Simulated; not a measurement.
Reactions of ClFH2HfOSe (`[OH][Hf]([F])([Cl])[SeH]`).

Computed with an electronic-structure code on PBE0-D4/def2-TZVP structures; ΔE is electronic, products minus reactants. CCSD(T)/CBS adds triple-zeta CCSD(T) − MP2 to the extrapolated MP2 energy (def2 sets, frozen cores). This one scheme is used for every species. DFT in def2-TZVPP. def2 core potentials past Kr. For Br, Hf, In, Se outer-core shells are correlated without core-valence functions, which leaves a few kJ/mol of doubt a bond. Scalar relativity is left out up to krypton. One conformer a species, not always the lowest.

```tsv
reaction	PBE0-D4 (kcal/mol)	ωB97M-V (kcal/mol)
`[OH][Hf]([F])([Cl])[SeH]` + `F[Si]1(Cl)CO1` → `F[Si]1([SeH])CO1` + `[OH][Hf]([F])([Cl])[Cl]`	-7.8	-7.4
`[OH][Hf]([F])([Cl])[SeH]` + CH₃SH → `C[S][Hf]([OH])([F])[Cl]` + H₂Se	4.4	4.5
`[OH][Hf]([F])([Cl])[SeH]` + HCl → `[OH][Hf]([Cl])([Cl])[SeH]` + H–F	3.7	5.5
`[OH][Hf]([F])([Cl])[SeH]` + H₂S → `[OH][Hf]([F])([SH])[Cl]` + H₂Se	1.9	1.9
`[OH][Hf]([F])([Cl])[SeH]` + H₂O → `[OH][Hf]([OH])([F])[Cl]` + H₂Se	-6.3	-8.8
`[OH][Hf]([F])([Cl])[SeH]` + `CNC` → `C[N](C)[Hf]([F])([Cl])[SeH]` + H₂O	11.9	13.8
`[OH][Hf]([F])([Cl])[SeH]` + `[CH3][In]([SH])[Cl]` → `[OH][Hf]([F])([SH])[Cl]` + `[CH3][In]([Cl])[SeH]`	-2.9	-2.7
`[OH][Hf]([F])([Cl])[SeH]` + HCl → `[OH][Hf]([F])([Cl])[Cl]` + H₂Se	-14.1	-15.2
`[OH][Hf]([F])([Cl])[SeH]` + `ClC[SiH2]Cl` → `[OH][Hf]([F])([Cl])[Cl]` + `ClC[SiH2][SeH]`	-6.7	-6.2
`[OH][Hf]([F])([Cl])[SeH]` + HBr → `[OH][Hf]([F])([Cl])[Br]` + H₂Se	-14.2	-15.0
```

**Question.** Give the CCSD(T)/CBS values in the same order. (Best estimate.)

**Answer.** The calculation gave: -7.2, 4.6, 3.1, 2.7, -6.6, 10.9, -2.6, -13.8, -6.1, -14.3 kcal/mol.

Largest T1 diagnostic: 0.015, for `[OH][Hf]([F])([SH])[Cl]`.

Wall times of runs on species here (2 to 14 atoms): PBE0-D4/def2-TZVPP single point (22 runs), 0.15 to 7.5 s each on 2 to 4 threads, plus one NVIDIA H100 GPU for 2 of the runs; PBE0-D4/def2-TZVP vibrational analysis (17 runs), 0.8 s to 4 min each on 2 to 4 threads, plus one NVIDIA H100 GPU for one of the runs. They ran on various AMD EPYC, Arm Neoverse and Intel Xeon processors (where recorded). Some hosts and some GPUs were shared, and the program was a development build.
